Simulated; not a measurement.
A set of 12 reactions (ligand exchange), with CCSD(T)/CBS values in kJ/mol:

```csv
reaction,ΔE
`CB(N)C=[Se]` + CH₃SH → `CSB(C)N` + `C=[Se]`,-42.9
`NC[Se][SiH3]` + `CC(N)O` → `CC(O)N[SiH3]` + `NC[SeH]`,26.2
`NC[SiH]([SiH3])S` + `O[SiH2]S` → `[SiH3]O[SiH2]S` + `NC[SiH2]S`,-97.5
`CN(C)[SiH](O)O` + `N[Si](F)(F)F` → `O[SiH](O)N[Si](F)(F)F` + `CNC`,-11.0
`F[Si](F)(F)[Si](F)(F)F` + `N=C=O` → `O=C=N[Si](F)(F)F` + `F[SiH](F)F`,-135.0
`[CH3][GaH][SiH3]` + CH₃NH₂ → `C[NH][GaH][CH3]` + SiH₄,-44.8
`CO[SiH](Cl)[GeH3]` + `OCBCl` → `ClBC[O][GeH3]` + `CO[SiH2]Cl`,-9.9
`COB[SiH3]` + `N=C=CN` → `N=C=CNB[SiH3]` + CH₃OH,-12.1
`BN[SiH3]` + `[CH3][Al]([CH3])[NH2]` → `B[NH][Al]([CH3])[CH3]` + `N[SiH3]`,9.1
`NC[SiH](O)O` + `C[SiH](F)S` → `C[SiH](F)S[SiH](O)O` + CH₃NH₂,-85.3
`CC(C)N[Si](Cl)(Cl)Cl` + HBr → `Cl[Si](Cl)(Cl)Br` + `CC(C)N`,-8.2
`[SiH3]O[SiH](Cl)Cl` + `N[SiH3]` → `[SiH3]N[SiH](Cl)Cl` + `O[SiH3]`,50.6
```

Isolated molecules relaxed with PBE0-D4/def2-TZVP; ΔE leaves out vibrations. CCSD(T)/CBS adds triple-zeta CCSD(T) − MP2 to the extrapolated MP2 energy (def2 sets, frozen cores). This one scheme is used for every species. Functionals use def2-TZVPP. B3LYP here is the variant with VWN-RPA as its local correlation; programs differ in this. For Br, Ga, Ge, Se outer-core shells are correlated without core-valence functions, which leaves a few kJ/mol of doubt a bond. Scalar relativity is left out up to krypton. One conformer a species, not always the lowest.

Task: Give the mean, mean absolute and largest difference (level minus CCSD(T)/CBS, kJ/mol) for: r2SCAN-D4, B3LYP-D4, ωB97X-V, B2PLYP, r2SCAN, B3LYP, HF/def2-TZVPP, MP2/def2-TZVPP, SCS-MP2/def2-TZVPP, CCSD(T)/def2-TZVPP, MP2/def2-QZVPP, SCS-MP2/def2-QZVPP, HF/CBS(def2), MP2/CBS(def2). (An estimate is asked.)

Result: the program gave:
```csv
level,mean,mean absolute,largest
r2SCAN-D4,1.7,3.3,8.2
B3LYP-D4,1.7,2.9,10.1
ωB97X-V,1.4,3.1,8.9
B2PLYP,-0.7,2.4,-6.7
r2SCAN,1.6,3.3,7.6
B3LYP,1.2,3.9,7.5
HF/def2-TZVPP,-6.4,12.0,-32.7
MP2/def2-TZVPP,-2.9,3.8,-9.8
SCS-MP2/def2-TZVPP,-3.6,5.1,-17.0
CCSD(T)/def2-TZVPP,0.0,2.1,6.7
MP2/def2-QZVPP,-3.1,3.7,-9.1
SCS-MP2/def2-QZVPP,-3.7,4.5,-14.3
HF/CBS(def2),-6.9,12.9,-36.0
MP2/CBS(def2),-2.9,3.8,-7.9
```

The largest T1 diagnostic in the set is 0.018, for `N=C=O` (customary mark 0.02).

CCSD(T)/CBS is a level of theory with its own doubt, and the functionals carry their triple-zeta basis error, so these figures describe this set and don't rank the functionals.

Wall-clock times of runs on species here (2 to 16 atoms): PBE0-D4/def2-TZVPP single point (46 runs), 0.35 to 13 s each on 2 to 4 threads, plus one NVIDIA H100 GPU for 5 of the runs; wB97X-V/def2-TZVPP single point (46 runs), 0.9 to 38 s each on 2 to 4 threads, plus one NVIDIA H100 GPU for 5 of the runs; PBE0-D4/def2-TZVP relaxation (46 runs), 2 to 86 s each on 2 to 4 threads, plus one NVIDIA H100 GPU for 7 of the runs; PBE0-D4/def2-TZVP vibrational analysis (34 runs), 3.5 s to 4.2 min each on 2 to 4 threads, plus one NVIDIA H100 GPU for 3 of the runs. They ran on various AMD EPYC, Arm Neoverse and Intel Xeon processors (where recorded). Some hosts and some GPUs were shared, so the times are rough. The program was a development build.
